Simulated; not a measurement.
A set of 12 reactions (substitution), with CCSD(T)/CBS values in kJ/mol:

```csv
reaction,ΔE
`NC1C[SiH2]1` + H₂Se → `[SeH]C1C[SiH2]1` + NH₃,-40.0
`C[CH](F)[ZnH]` + `C#CO` → `C#COC(C)F` + `[ZnH2]`,2.2
`C[C](=O)[SnH3]` + `[OH][Sc]([OH])[Cl]` → `C[O][Sc]([OH])[Cl]` + `O=[CH][SnH3]`,87.0
`[CH3][GaH][CH]=O` + `CC(C)B(O)O` → `COB(O)C(C)C` + `O=[CH][GaH2]`,98.1
`C[CH](F)[ZnH]` + `[SiH3]S` → `CC(F)S[SiH3]` + `[ZnH2]`,3.8
`O=CC(O)F` + H₂S → `O=CC(O)S` + H–F,-21.4
`N[SiH2]C1O[SiH2]1` + H₂Te → `[TeH]C1O[SiH2]1` + `N[SiH3]`,35.8
`B[CH2][GeH2][Cl]` + `OC(F)=[Se]` → `BCOC(F)=[Se]` + `[Cl][GeH3]`,92.3
`N#[C][GaH][OH]` + `OC(F)[SiH3]` → `N#COC(F)[SiH3]` + `[OH][GaH2]`,147.7
`C#CNC` + `C=N[SiH2]N` → `C=N[SiH2]NC` + `C#CN`,10.9
`N=C[SiH2][SeH]` + `C=N` → `C=NC=N` + `[SiH3][SeH]`,2.0
`CC[Si](N)(O)Cl` + `[NH2][Al]([F])[SH]` → `C[S][Al]([NH2])[F]` + `C[Si](N)(O)Cl`,11.5
```

Isolated molecules relaxed with PBE0-D4/def2-TZVP; ΔE leaves out vibrations. CCSD(T)/CBS is the MP2 limit (def2-TZVPP, def2-QZVPP) plus CCSD(T) − MP2 in def2-TZVPP, frozen cores. This one scheme is used for every species. Functionals use def2-TZVPP. Elements past krypton have def2 core potentials. For Ga, Ge, Sc, Se, Sn, Te outer-core shells are correlated without core-valence functions, which leaves a few kJ/mol of doubt a bond. Scalar relativity is left out up to krypton. Each species was taken in one conformer, which may not be the lowest.

Q: Give the mean, mean absolute and largest difference (level minus CCSD(T)/CBS, kJ/mol) for: PBE-D4, PBE0-D4, ωB97X-V, PBE, r2SCAN, PBE0, MP2/def2-TZVPP, SCS-MP2/def2-TZVPP, CCSD/def2-TZVPP, CCSD(T)/def2-TZVPP, MP2/def2-QZVPP, SCS-MP2/def2-QZVPP, HF/CBS(def2), MP2/CBS(def2). (Best estimate.)

A: Computed: 
```
             level  mean  mean absolute  largest
            PBE-D4  -4.0            5.5    -27.4
           PBE0-D4  -2.9            5.3    -20.5
           ωB97X-V  -2.5            7.8     16.8
               PBE  -2.7            6.7    -26.8
            r2SCAN  -2.4            6.0    -20.1
              PBE0  -1.8            5.5    -19.8
    MP2/def2-TZVPP  -0.3            3.6      6.9
SCS-MP2/def2-TZVPP  -1.2            2.6     -6.3
   CCSD/def2-TZVPP   0.5            4.0     12.5
CCSD(T)/def2-TZVPP  -0.5            3.2      7.5
    MP2/def2-QZVPP  -0.1            4.1    -10.0
SCS-MP2/def2-QZVPP  -1.0            1.6     -3.6
      HF/CBS(def2)  -2.8           12.5     35.0
     MP2/CBS(def2)   0.3            5.2    -13.1
```

The largest T1 diagnostic in the set is 0.017, for `O=[CH][GaH2]` (customary mark 0.02).

CCSD(T)/CBS is a level of theory with its own doubt, and the functionals carry their triple-zeta basis error, so these figures describe this set and don't rank the functionals.

Wall times of runs on species here (2 to 18 atoms): PBE-D4/def2-TZVPP single point (46 runs), 0.2 to 7.5 s each on 2 to 4 threads, plus one NVIDIA H100 GPU for 2 of the runs; wB97X-V/def2-TZVPP single point (46 runs), 0.4 to 22 s each on 2 to 4 threads, plus one NVIDIA H100 GPU for 2 of the runs; PBE0-D4/def2-TZVP relaxation (46 runs), 0.6 s to 4.2 min each on 2 to 4 threads, plus one NVIDIA H100 GPU for 3 of the runs; PBE0-D4/def2-TZVP vibrational analysis (33 runs), 1.2 s to 11 min each on 2 to 4 threads, plus one NVIDIA H100 GPU for one of the runs. They ran on various AMD EPYC, Arm Neoverse and Intel Xeon processors (where recorded). Some hosts and some GPUs were shared with other jobs. The program was a development build.
